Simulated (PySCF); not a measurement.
## Heavy-atom effects in Mo(C6H6)(CO)3 ([O+]#[C-]->[Mo]12345(<-[C-]#[O+])(<-[C-]#[O+])<-[cH]6[cH]->1[cH]->2[cH]->3[cH]->4[cH]->56, C₉H₆MoO₃)

Geometry:
```tsv
atom	x (Å)	y (Å)	z (Å)
Mo1	0.013	-0.106	-0.672
C2	1.233	0.813	1.094
C3	0.061	1.576	0.941
C4	-1.219	0.945	1.010
C5	-1.307	-0.444	1.220
C6	-0.118	-1.221	1.374
C7	1.142	-0.597	1.306
H8	2.210	1.292	1.028
H9	0.126	2.649	0.756
H10	-2.125	1.538	0.878
H11	-2.282	-0.931	1.251
H12	-0.188	-2.299	1.522
H13	2.052	-1.191	1.403
C14	1.610	-0.432	-1.781
O15	2.563	-0.620	-2.400
C16	-0.599	1.129	-2.082
O17	-0.962	1.876	-2.880
C18	-0.873	-1.559	-1.668
O19	-1.401	-2.424	-2.215
```

[PySCF integrals, density fitting: GIAO shieldings; PBE0/pcSseg-1 (x2c-TZVPall-2c with s functions decontracted on Mo), isolated molecule, finite nuclei, PBE0-D3(BJ)/def2-SVP geometry]

Equivalent atoms are averaged.

Isotropic shieldings, scalar-relativistic X2C:
| atoms | σ (ppm) |
| --- | --- |
| Mo1 | 1605 |
| O15/O17/O19 | -89.3 |
| C2/C3/C4/C5/C6/C7 | 89.4 |
| C14/C16/C18 | -50.4 |
| H8/H9/H10/H11/H12/H13 | 26.12 |

(1) Give the shieldings of the two-component calculation and the changes.

(2) How much does spin–orbit coupling lower the total energy, and what happens to the HOMO–LUMO gap?

Results:

(1) 
```
                atoms  place against the nearest atom past Zn  spin change  σ, full (ppm)
                  Mo1                                  itself         +444           2049
          O15/O17/O19                            2 bonds away         +1.1          -88.2
    C2/C3/C4/C5/C6/C7                                  bonded         +0.4           89.8
          C14/C16/C18                                  bonded         +6.1          -44.3
H8/H9/H10/H11/H12/H13                            2 bonds away        -0.02          26.10
```

Spin change: spin–orbit X2C less spin-free X2C; at a heavy nucleus it also holds the spin-dependent field terms, which shield all compounds of the element alike (a few ppm at F already). Among H and C the largest spin change is at C14/C16/C18 (bonded): shielded by 6.1 ppm, so its chemical shift falls against a spin-free estimate.

(2) With screened-nuclear spin–orbit coupling the energy falls by 7.2 eV, nearly all of it in the cores of the heavy atoms; the gap goes from 4.73 to 4.69 eV.

Of two timed runs behind this (inputs of 19 atoms), the shorter took 3.6 min of wall time and the longer 13 min, on one thread of Arm Neoverse V2. The hosts were shared with other jobs.
